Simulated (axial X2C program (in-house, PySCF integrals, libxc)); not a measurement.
# AtF⁻: from Re and ωe to a spectrum

A bond curve at the PBE0 level, two-component, was computed with an axial X2C code built on PySCF integrals (basis At dyall-acv3z [13s15p11d6f1g], F dyall-av3z [7s6p3d2f] (cores contracted in-house)) for the state Ω = 1/2 (⟨Sz⟩ = 0.39, ⟨Lz⟩ = 0.11 at PBE0). Its fit gives Re = 2.4294 Å, ωe = 257.1 cm⁻¹, ωexe = 2.16 cm⁻¹ and αe = 1.651e-03 cm⁻¹; the masses are 209.9871 and 18.9984 u. Two-component means X2C with spin–orbit coupling and atomic mean-field Coulomb and Gaunt terms.

Problem. Find the reduced mass, Be and the force constant.

Solution. From the PBE0 values: μ = 17.4221 u. Be = 16.8576/(μ Re²) = 0.1639 cm⁻¹. k = 5.8918×10⁻⁷ μ ωe² = 0.679 mdyn/Å.

Problem. Estimate the centrifugal constant by the Kratzer relation.

Solution. D = 4Be³/ωe² = 2.67e-07 cm⁻¹.

Problem. Estimate De from a Morse curve and compare with the computed well depth of 1.377 eV to At + F-.

Solution. De(Morse) = ωe²/(4ωexe) = 0.949 eV against 1.377 eV computed, a ratio of 0.69. The extrapolation falls short: long-range attraction (ionic or ion–induced dipole) or a change of character along the curve can cause this.

Problem. Where do the fundamental and the first overtone lie?

Solution. ν(1←0) = ωe − 2ωexe = 252.8 cm⁻¹; ν(2←0) = 2ωe − 6ωexe = 501.2 cm⁻¹.

Problem. A Morse curve ties αe to the other constants (Pekeris). How well does that hold?

Solution. αe(Morse) = 6Be²/ωe × (√(ωexe/Be) − 1) = 1.650e-03 cm⁻¹; the PBE0 curve gives 1.651e-03 cm⁻¹, a ratio of 1.00.

One determinant describes the state; a PBE0 search over occupations chose it and may have missed a lower one. De is counted from the lowest determinant-based energies of the atoms at the same level, without counterpoise correction. Density functionals use the spin component along the axis (collinear). Without a current term, density functionals place determinants with orbital angular momentum somewhat too high.

Time and hardware: the calculation behind this (2 atoms in its input) took 7.7 s (wall time) on one thread of AMD EPYC 9B14 (Zen 4). The host was shared with other jobs.
